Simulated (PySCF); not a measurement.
Ga2(mu-H)2(Cl)4 (Cl4Ga2H2), SMILES [Cl][GaH][Cl].[Cl][GaH][Cl] (of the two monomers; the molecule is their bridged dimer), neutral, multiplicity 1.

The structure is a stationary point at r2SCAN-D4/def2-SVP. The isomer is the one that the SMILES or the coordinates give; other isomers of the formula were not compared.

All values below come from r2SCAN-D4/def2-SVP run with PySCF.

Frequencies are harmonic and unscaled.

```json
[
 {"mode": "1", "ν (cm⁻¹)": "40", "IR (km/mol)": "1.3", "moving atoms (share of kinetic energy)": "Cl 93 %"},
 {"mode": "2", "ν (cm⁻¹)": "53", "IR (km/mol)": "0.0", "moving atoms (share of kinetic energy)": "Cl 100 %"},
 {"mode": "3", "ν (cm⁻¹)": "68", "IR (km/mol)": "0.0", "moving atoms (share of kinetic energy)": "Ga 76 %, Cl 24 %"},
 {"mode": "4", "ν (cm⁻¹)": "97", "IR (km/mol)": "0.0", "moving atoms (share of kinetic energy)": "Cl 99 %"},
 {"mode": "5", "ν (cm⁻¹)": "102", "IR (km/mol)": "0.0", "moving atoms (share of kinetic energy)": "Cl 58 %, Ga 42 %"},
 {"mode": "6", "ν (cm⁻¹)": "118", "IR (km/mol)": "11.5", "moving atoms (share of kinetic energy)": "Cl 50 %, Ga 49 %"},
 {"mode": "7", "ν (cm⁻¹)": "119", "IR (km/mol)": "26.4", "moving atoms (share of kinetic energy)": "Cl 68 %, Ga 32 %"},
 {"mode": "8", "ν (cm⁻¹)": "226", "IR (km/mol)": "0.0", "moving atoms (share of kinetic energy)": "Ga 66 %, Cl 34 %"},
 {"mode": "9", "ν (cm⁻¹)": "396", "IR (km/mol)": "86.3", "moving atoms (share of kinetic energy)": "Cl 82 %, Ga 18 %"},
 {"mode": "10", "ν (cm⁻¹)": "423", "IR (km/mol)": "0.0", "moving atoms (share of kinetic energy)": "Cl 68 %, Ga 32 %"},
 {"mode": "11", "ν (cm⁻¹)": "469", "IR (km/mol)": "0.0", "moving atoms (share of kinetic energy)": "Cl 57 %, Ga 43 %"},
 {"mode": "12", "ν (cm⁻¹)": "477", "IR (km/mol)": "124.3", "moving atoms (share of kinetic energy)": "Cl 56 %, Ga 44 %"},
 {"mode": "13", "ν (cm⁻¹)": "652", "IR (km/mol)": "0.0", "moving atoms (share of kinetic energy)": "H 99 %"},
 {"mode": "14", "ν (cm⁻¹)": "777", "IR (km/mol)": "110.3", "moving atoms (share of kinetic energy)": "H 98 %"},
 {"mode": "15", "ν (cm⁻¹)": "1152", "IR (km/mol)": "0.0", "moving atoms (share of kinetic energy)": "H 100 %"},
 {"mode": "16", "ν (cm⁻¹)": "1306", "IR (km/mol)": "1235.7", "moving atoms (share of kinetic energy)": "H 99 %"},
 {"mode": "17", "ν (cm⁻¹)": "1358", "IR (km/mol)": "154.5", "moving atoms (share of kinetic energy)": "H 98 %"},
 {"mode": "18", "ν (cm⁻¹)": "1564", "IR (km/mol)": "0.0", "moving atoms (share of kinetic energy)": "H 100 %"}
]
```
